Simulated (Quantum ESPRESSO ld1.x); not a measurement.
Values are calculated unless marked as measured or tabulated.
Am XXXVIII, configuration [Kr] 4d10 4f12.

Level of theory: scalar-relativistic Kohn-Sham, LDA (Slater exchange, VWN5 correlation), spin-polarised, spherical densities, point nucleus; open shells are filled with parallel spins first (ld1.x of Quantum ESPRESSO 7.5).

Energy parts (hartree):
total: -29664.725
kinetic: 35559.103
electron-nucleus: -72882.779
Hartree: 8093.530
exchange-correlation: -434.579

Orbitals (lengths in bohr, moments of r in powers of bohr; r(max) is where P^2 peaks; r(90%) holds 90 % of the orbital's charge):
orbital  occ.  eigenvalue (hartree)  r(90%)  r(max)
1s down     1              -4662.23  0.0242  0.0076
1s up       1              -4662.23  0.0242  0.0076
2s up       1              -920.549  0.0853   0.046
2s down     1              -920.542  0.0853   0.046
2p up       3              -763.809  0.0840   0.040
2p down     3              -763.804  0.0840   0.040
3s up       1              -268.741   0.207   0.130
3s down     1              -268.640   0.206   0.130
3p up       3              -225.539   0.218   0.134
3p down     3              -225.432   0.218   0.134
3d up       5              -190.238   0.205   0.110
3d down     5              -190.153   0.205   0.109
4s up       1              -101.533   0.426   0.286
4s down     1              -101.389   0.426   0.286
4p up       3              -87.0863   0.461   0.308
4p down     3              -86.9527   0.461   0.308
4d up       5              -73.4640   0.481   0.308
4d down     5              -73.3328   0.481   0.308
4f up       7              -59.6046   0.473   0.260
4f down     5              -59.4555   0.474   0.260
5s up       0              -51.3899   0.774   0.557
5s down     0              -51.3232   0.774   0.557
5p up       0              -45.7454   0.835   0.603
5p down     0              -45.6871   0.836   0.603

The highest occupied level is 4f down at -1617.9 eV. Summed over all electrons, <r^2> = 3.900 bohr^2, which gives a Langevin (diamagnetic) susceptibility term of -3.09 x 10^-6 cm^3/mol. For comparison, the ionisation energy in NIST's Atomic Spectra Database is 1570 eV (theoretical). In exact Kohn-Sham theory the highest level is minus the ionisation energy; the functional's error, spin-orbit coupling or QED terms that a run lacks, the filling of open shells and the uncertainty of a tabulated value can all part the two.

Beside tabulated values, note that scalar-relativistic runs lack spin-orbit coupling.

The calculation behind this took 0.98 s on one thread (processor not recorded).
